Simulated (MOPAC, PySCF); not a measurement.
C$_{3}$H$_{4}$O$_{2}$, SMILES `C(C=O)C=O` (O–C–C–C torsion -70°, C–C–C–O torsion -126°), neutral singlet in the gas phase. 

Z-matrix (Å, degrees):
```
C
H 1 1.0884
H 1 1.0945 2 110.45
C 1 1.5150 2 112.44 3 -120.15
O 4 1.2024 1 122.98 2 167.59
H 4 1.1074 5 121.09 1 -177.71
C 1 1.5218 2 109.51 3 117.44
O 7 1.1993 1 123.81 2 -2.42
H 7 1.1068 8 121.85 1 -179.84
```
Charge 0, multiplicity 1.

All levels are single points at this geometry (B3LYP-D3(BJ)/def2-TZVP); Pople sets use spherical d functions. Orbital energies aren't observables, and empty levels follow the basis.

PM7 in MOPAC gives HOMO (eV) = -10.58.

### Question
Estimate the HOMO (eV) from each of these levels: B3LYP-D3(BJ)/def2-TZVP in PySCF; B3LYP/6-311+G** in PySCF; B3LYP/6-31G* in PySCF; M06-2X/6-31G* in PySCF; PBE/6-31G* in PySCF; SVWN5/6-31G* in PySCF; HF/3-21G in PySCF; HF/6-31G* in PySCF; HF/STO-3G in PySCF; AM1 in MOPAC; PM3 in MOPAC; PM6 in MOPAC.

### Answer

```tsv
level	HOMO (eV)
B3LYP-D3(BJ)/def2-TZVP in PySCF	-7.50
B3LYP/6-311+G** in PySCF	-7.57
B3LYP/6-31G* in PySCF	-7.14
M06-2X/6-31G* in PySCF	-9.01
PBE/6-31G* in PySCF	-5.76
SVWN5/6-31G* in PySCF	-5.88
HF/3-21G in PySCF	-11.38
HF/6-31G* in PySCF	-11.58
HF/STO-3G in PySCF	-9.06
AM1 in MOPAC	-10.78
PM3 in MOPAC	-10.79
PM6 in MOPAC	-10.54
```
